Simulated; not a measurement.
Reactions of H5NSiTe, SMILES `N[SiH2][TeH]`.

Computed with an electronic-structure code on PBE0-D4/def2-TZVP structures; ΔE is electronic, products minus reactants. CBS: MP2 limit from def2 TZ/QZ plus the TZ coupled-cluster correction, frozen cores. This one scheme is used for every species. DFT in def2-TZVPP. def2 core potentials past Kr. For As, Ge, In, Te outer-core shells are correlated without core-valence functions, which leaves a few kJ/mol of doubt a bond. Scalar relativity is left out up to krypton. Each species was taken in one conformer, which may not be the lowest.

```csv
reaction,ωB97M-V (kJ/mol),CCSD(T)/CBS(def2) (kJ/mol)
`N[SiH2][TeH]` + `N[AsH2]` → `N[AsH][TeH]` + `N[SiH3]`,3,2
`N[SiH2][TeH]` + `N[Si](O)(Cl)Cl` → `N[SiH2]O[Si](N)(Cl)Cl` + H₂Te,-70,-65
`N[SiH2][TeH]` + `N[SiH](O)F` → `N[SiH2]O[SiH](N)F` + H₂Te,-65,-60
`N[SiH2][TeH]` + `C#C` → `C#C[TeH]` + `N[SiH3]`,94,94
`N[SiH2][TeH]` + `OCBF` → `OC[SiH2][TeH]` + `NBF`,-61,-60
`N[SiH2][TeH]` + `O[SiH]([SiH3])S` → `N[SiH2][SiH](O)S` + `[SiH3][TeH]`,10,11
`N[SiH2][TeH]` + `C[O][In]([CH3])[NH2]` → `[CH3][In]([NH2])[SiH2][TeH]` + `CON`,251,260
`N[SiH2][TeH]` + `N[Si](O)(O)C=O` → `N[SiH2][Si](N)(O)O` + `O=C[TeH]`,81,76
`N[SiH2][TeH]` + `CC[SiH](F)[SiH3]` → `N[SiH2][SiH](F)[SiH3]` + `CC[TeH]`,118,110
`N[SiH2][TeH]` + GeH₄ → `[GeH3][TeH]` + `N[SiH3]`,5,6
```

Largest T1 diagnostic: 0.016, for `O=C[TeH]`.

Wall times of runs on species here: PBE0-D4/def2-TZVP vibrational analysis (20 runs), 1.5 s to 4.4 min each. They ran on 2 to 4 threads of various AMD EPYC, Arm Neoverse and Intel Xeon processors (where recorded), plus one NVIDIA H100 GPU for 2 of the runs. Some shared hosts and GPUs; development build.
